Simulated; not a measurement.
Co(methallyl)(CO)3 (C7H7CoO3). The state is a singlet with charge 0. Geometry PBE-D4/def2-SVP.

```xyz
18

Co   -0.354    0.922    0.089
C     1.359   -0.071    0.769
C     0.618   -0.826   -0.194
C    -0.074   -2.125    0.135
C     0.507   -0.184   -1.467
H     2.220    0.537    0.450
H     1.399   -0.424    1.812
H     0.605   -2.979   -0.081
H    -0.350   -2.181    1.206
H    -0.990   -2.265   -0.471
H     1.341    0.421   -1.855
H    -0.144   -0.628   -2.238
C    -1.918    0.850   -0.728
O    -2.937    0.810   -1.283
C     0.342    2.551   -0.254
O     0.739    3.621   -0.455
C    -0.984    0.966    1.738
O    -1.379    1.005    2.829
```

LC-ωPBE has ω = 0.4 bohr⁻¹. The restricted singlet is unstable towards broken spin symmetry in Hartree–Fock (as tested in another run); at LDA (SPW92)/def2-TZVP, PBE-D4/def2-SVP, PBE0-D4/def2-SVP, PBE0-D4/def2-TZVP and others this wasn't settled.

Estimate the orbital energies around the gap (eV) with LDA (SPW92)/def2-TZVP, PBE-D4/def2-SVP, PBE0-D4/def2-SVP, PBE0-D4/def2-TZVP, LC-ωPBE/def2-TZVP.


```json
{"orbital": "HOMO−13", "LDA (SPW92)/def2-TZVP": "-11.13", "PBE-D4/def2-SVP": "-10.75", "PBE0-D4/def2-SVP": "-12.63", "PBE0-D4/def2-TZVP": "-12.68", "LC-ωPBE/def2-TZVP": "-15.79"}
{"orbital": "HOMO−12", "LDA (SPW92)/def2-TZVP": "-11.09", "PBE-D4/def2-SVP": "-10.69", "PBE0-D4/def2-SVP": "-12.57", "PBE0-D4/def2-TZVP": "-12.63", "LC-ωPBE/def2-TZVP": "-15.74"}
{"orbital": "HOMO−11", "LDA (SPW92)/def2-TZVP": "-10.95", "PBE-D4/def2-SVP": "-10.55", "PBE0-D4/def2-SVP": "-12.40", "PBE0-D4/def2-TZVP": "-12.53", "LC-ωPBE/def2-TZVP": "-15.53"}
{"orbital": "HOMO−10", "LDA (SPW92)/def2-TZVP": "-10.89", "PBE-D4/def2-SVP": "-10.52", "PBE0-D4/def2-SVP": "-12.35", "PBE0-D4/def2-TZVP": "-12.44", "LC-ωPBE/def2-TZVP": "-15.48"}
{"orbital": "HOMO−9", "LDA (SPW92)/def2-TZVP": "-10.75", "PBE-D4/def2-SVP": "-10.44", "PBE0-D4/def2-SVP": "-12.11", "PBE0-D4/def2-TZVP": "-12.19", "LC-ωPBE/def2-TZVP": "-15.18"}
{"orbital": "HOMO−8", "LDA (SPW92)/def2-TZVP": "-9.64", "PBE-D4/def2-SVP": "-9.42", "PBE0-D4/def2-SVP": "-10.94", "PBE0-D4/def2-TZVP": "-11.01", "LC-ωPBE/def2-TZVP": "-13.88"}
{"orbital": "HOMO−7", "LDA (SPW92)/def2-TZVP": "-9.58", "PBE-D4/def2-SVP": "-9.41", "PBE0-D4/def2-SVP": "-10.91", "PBE0-D4/def2-TZVP": "-10.98", "LC-ωPBE/def2-TZVP": "-13.81"}
{"orbital": "HOMO−6", "LDA (SPW92)/def2-TZVP": "-9.40", "PBE-D4/def2-SVP": "-9.19", "PBE0-D4/def2-SVP": "-10.67", "PBE0-D4/def2-TZVP": "-10.74", "LC-ωPBE/def2-TZVP": "-13.54"}
{"orbital": "HOMO−5", "LDA (SPW92)/def2-TZVP": "-8.05", "PBE-D4/def2-SVP": "-7.74", "PBE0-D4/def2-SVP": "-8.99", "PBE0-D4/def2-TZVP": "-9.07", "LC-ωPBE/def2-TZVP": "-11.79"}
{"orbital": "HOMO−4", "LDA (SPW92)/def2-TZVP": "-7.50", "PBE-D4/def2-SVP": "-7.08", "PBE0-D4/def2-SVP": "-8.48", "PBE0-D4/def2-TZVP": "-8.61", "LC-ωPBE/def2-TZVP": "-11.14"}
{"orbital": "HOMO−3", "LDA (SPW92)/def2-TZVP": "-7.18", "PBE-D4/def2-SVP": "-6.75", "PBE0-D4/def2-SVP": "-8.27", "PBE0-D4/def2-TZVP": "-8.39", "LC-ωPBE/def2-TZVP": "-10.98"}
{"orbital": "HOMO−2", "LDA (SPW92)/def2-TZVP": "-6.63", "PBE-D4/def2-SVP": "-6.18", "PBE0-D4/def2-SVP": "-7.45", "PBE0-D4/def2-TZVP": "-7.56", "LC-ωPBE/def2-TZVP": "-10.07"}
{"orbital": "HOMO−1", "LDA (SPW92)/def2-TZVP": "-6.50", "PBE-D4/def2-SVP": "-6.07", "PBE0-D4/def2-SVP": "-7.39", "PBE0-D4/def2-TZVP": "-7.51", "LC-ωPBE/def2-TZVP": "-10.06"}
{"orbital": "HOMO", "LDA (SPW92)/def2-TZVP": "-5.71", "PBE-D4/def2-SVP": "-5.29", "PBE0-D4/def2-SVP": "-6.53", "PBE0-D4/def2-TZVP": "-6.65", "LC-ωPBE/def2-TZVP": "-9.17"}
{"orbital": "LUMO", "LDA (SPW92)/def2-TZVP": "-2.62", "PBE-D4/def2-SVP": "-2.16", "PBE0-D4/def2-SVP": "-0.86", "PBE0-D4/def2-TZVP": "-1.04", "LC-ωPBE/def2-TZVP": "1.23"}
{"orbital": "LUMO+1", "LDA (SPW92)/def2-TZVP": "-2.03", "PBE-D4/def2-SVP": "-1.59", "PBE0-D4/def2-SVP": "-0.65", "PBE0-D4/def2-TZVP": "-0.77", "LC-ωPBE/def2-TZVP": "1.69"}
{"orbital": "LUMO+2", "LDA (SPW92)/def2-TZVP": "-1.89", "PBE-D4/def2-SVP": "-1.45", "PBE0-D4/def2-SVP": "-0.50", "PBE0-D4/def2-TZVP": "-0.61", "LC-ωPBE/def2-TZVP": "1.85"}
{"orbital": "LUMO+3", "LDA (SPW92)/def2-TZVP": "-1.65", "PBE-D4/def2-SVP": "-1.20", "PBE0-D4/def2-SVP": "-0.26", "PBE0-D4/def2-TZVP": "-0.37", "LC-ωPBE/def2-TZVP": "2.13"}
{"orbital": "LUMO+4", "LDA (SPW92)/def2-TZVP": "-1.52", "PBE-D4/def2-SVP": "-1.07", "PBE0-D4/def2-SVP": "-0.03", "PBE0-D4/def2-TZVP": "-0.16", "LC-ωPBE/def2-TZVP": "2.30"}
{"orbital": "LUMO+5", "LDA (SPW92)/def2-TZVP": "-1.51", "PBE-D4/def2-SVP": "-1.04", "PBE0-D4/def2-SVP": "0.05", "PBE0-D4/def2-TZVP": "-0.08", "LC-ωPBE/def2-TZVP": "2.41"}
```

Cost: 5 timed runs behind this (inputs of 18 atoms) took 5.5 to 13 s of wall time each (median 10 s), on 2 threads of AMD EPYC 7R13, plus one NVIDIA H100 GPU for 3 of the runs. Among them: PBE-D4/def2-SVP single point, 5.5 s on 2 threads; PBE0-D4/def2-SVP single point, 9.5 s on 2 threads; PBE0-D4/def2-TZVP single point, 10 s on one NVIDIA H100 GPU, with 2 threads; LC-wPBE/def2-TZVP single point, 11 s on one NVIDIA H100 GPU, with 2 threads. Launch command of the longest: `dft run in.yaml --threads 2 --pin off --events-out ev --progress --plain --max-ram 32768MiB --backend cuda --devices 0, --max-vram 18GiB`. The times give a sense of scale, and aren't a controlled comparison. The hosts and some GPUs were shared with other jobs. The program was a development build.
